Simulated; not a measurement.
Input:
A basis named .json is the Basis Set Exchange file of that set.

Input:
```yaml
crystal:
  periodic: [false, false, false]
  atoms:
    - {symbol: Zr, position_ang: [0.03092102, 0.00708016, 0.03178002]}
    - {symbol: H, position_ang: [-0.35990742, -1.72709983, -0.53389875]}
    - {symbol: H, position_ang: [-0.87693353, 1.44389343, -0.73730210]}
basis:
  gaussian:
    orbitals: def2-QZVPPD.json
total_charge: -1
magnetization: {spin_polarized: true, initial_magnetization: 1}
correlation: {method: ccsd_t, electrons: outside_noble_gas}
```

Question: What final total energy does it print?

Answer: -47.74018 Eh (CCSD(T)/def2-QZVPPD). The basis has 147 functions. The reference determinant that the code chose is a saddle point of the UHF energy (⟨S²⟩ = 0.82), and the T1 diagnostic is large, 0.058. The last digits depend on that choice: the lowest UHF minimum found (⟨S²⟩ = 1.57) gives −47.7388 Eh at the same level.

This state (charge -1, doublet) is run at the relaxed geometry of the species with charge 0 and multiplicity 3.
